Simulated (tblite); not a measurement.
7-methoxycoumarin, C10H8O3.
Structure used (GFN2-xTB), in Å, numbered top down from 1:
```xyz
21
C10H8O3 angstrom
C      3.573    0.573   -0.636
O      2.853   -0.629   -0.468
C      1.524   -0.567   -0.242
C      0.877   -1.806   -0.084
C     -0.471   -1.863    0.150
C     -1.233   -0.691    0.238
C     -2.642   -0.665    0.481
C     -3.295    0.511    0.549
C     -2.602    1.777    0.381
O     -3.114    2.867    0.429
O     -1.249    1.714    0.150
C     -0.582    0.542    0.079
C      0.788    0.605   -0.159
H      3.214    1.136   -1.503
H      4.607    0.275   -0.802
H      3.516    1.201    0.258
H      1.473   -2.701   -0.154
H     -0.964   -2.816    0.270
H     -3.162   -1.605    0.606
H     -4.355    0.580    0.729
H      1.234    1.579   -0.273
```

Method: GFN2-xTB as coded in tblite; computed harmonic values from a numerical Hessian at the method's own geometry, unscaled. This tight-binding method is rough: wavenumbers can miss measured ones by several per cent, in bad cases by 10 to 20. One conformer, not necessarily the lowest.

Harmonic wavenumbers (cm⁻¹): 79.2, 93.3, 141.9, 172.0, 211.5, 254.8, 274.0, 303.0, 389.1, 401.2, 431.7, 446.6, 454.7, 518.4, 597.2, 600.7, 647.5, 678.0, 715.0, 790.9, 807.7, 809.2, 841.1, 855.8, 898.7, 911.1, 927.5, 975.7, 1059.0, 1076.2, 1118.0, 1123.2, 1152.6, 1158.2, 1179.4, 1222.0, 1247.8, 1268.9, 1358.6, 1377.4, 1401.1, 1416.6, 1467.1, 1476.8, 1483.3, 1538.1, 1591.4, 1620.5, 1743.6, 2944.8, 2955.7, 3031.7, 3070.2, 3091.5, 3116.9, 3118.2, 3126.9.

A = 1833, B = 516.2, C = 403.8 MHz; mass 176.047 u (most abundant isotopes); point group Cs, symmetry number 1.

**Question.** What is the zero-point energy?

**Answer.** Half the sum of the wavenumbers: 33882 cm⁻¹ = 405.32 kJ/mol.

**Question.** Entropy at 200 K, 1 bar (ideal gas, RRHO, classical rotation)?

**Answer.** Translation 165.04, rotation 125.18, vibration 70.59: S = 360.8 J/(mol K).

**Question.** And Cp and H(200 K) − H(0)?

**Answer.** Cp = 128.81 J/(mol K), of which vibrations give 95.55 (their classical limit is 57 R = 473.9); H(200 K) − H(0) = 15.16 kJ/mol without the zero-point energy, 8.51 from vibrations.

**Question.** What must be added to the electronic energy to get the Gibbs energy at 200 K and 1 bar?

**Answer.** ZPE + [H(200 K) − H(0)] − T·S = 405.32 + 15.16 − 72.16 = 348.32 kJ/mol.

**Question.** Which modes carry the vibrational entropy at 200 K?

**Answer.** 79.2 cm⁻¹: 13.10; 93.3 cm⁻¹: 11.78; 141.9 cm⁻¹: 8.50; 172.0 cm⁻¹: 7.05; 211.5 cm⁻¹: 5.58; 254.8 cm⁻¹: 4.35 J/(mol K); the other 51 give 20.22 together.

Hindered rotation and anharmonicity are outside this model. Other conformers, if any are populated, would add a mixing term that is left out.

Time: 1.1 s wall. Hardware: one thread, Intel Xeon Platinum 8488C (x86_64), no GPU, shared host with 192 logical CPUs at a one-minute load of 25. The figure is for the frequency step alone.
